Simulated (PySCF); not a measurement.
# A survey of $^{29}$Si NMR shifts

Calculated, not measured (PySCF): coordinates at the PBE0-D3(BJ)/def2-SVP level, PBE0/pcSseg-1 with gauge-including orbitals. One computed conformer, non-relativistic, rapidly exchanging positions averaged, in vacuum.

Shieldings were converted by a linear fit to measured shifts: $^{29}$Si (scatter 9.7 ppm rms, 23.4 ppm with the 5 outliers that the fit left out vs TMS, solution or neat liquid). Occasional misses reach two or three times the rms, and more in compound classes unlike the fitted ones.

**Question.** Give the $^{29}$Si shifts of `CC#[C][GeH2][SiH3]`, `[CH3][GeH2][C]#C[SiH3]`, `C#[C][GeH2][CH2][SiH3]`, `CC#C[SiH2][GeH3]`, `CB(C)[SiH2][Se][SiH3]`, `C#[C][Ge@H]([CH3])[SiH3]`, `C#C[C@@H]([SiH3])[GeH3]`.

**Answer.** 
```csv
compound,environment,δ (ppm)
CC#[C][GeH2][SiH3],"silicon bonded to Ge, 3 H",-95.6
[CH3][GeH2][C]#C[SiH3],"silicon bonded to C, 3 H",-94.7
C#[C][GeH2][CH2][SiH3],"silicon bonded to C, 3 H",-69.4
CC#C[SiH2][GeH3],"silicon bonded to C, Ge, 2 H",-90.8
[CH3:1][B:2]([CH3:3])[SiH2:4][Se:5][SiH3:6],"Si4: silicon bonded to B, Se, 2 H",-53.8
[CH3:1][B:2]([CH3:3])[SiH2:4][Se:5][SiH3:6],"Si6: silicon bonded to Se, 3 H",-56.1
C#[C][Ge@H]([CH3])[SiH3],"silicon bonded to Ge, 3 H",-94.9
C#C[C@@H]([SiH3])[GeH3],"silicon bonded to C, 3 H",-61.5
```

Unscaled 11B shifts against computed BF3·OEt2 can miss by 10 ppm or more.

Relativistic effects, spin–orbit coupling among them, are left out; they matter for the fourth-row atoms present and their neighbours.

Cost: 7 timed runs behind this (PBE0/pcSseg-1 NMR shielding; inputs of 13 to 17 atoms) took 13 to 58 s of wall time each (median 24 s), on one thread of various Arm Neoverse processors. The hosts were shared, so the times are rough.
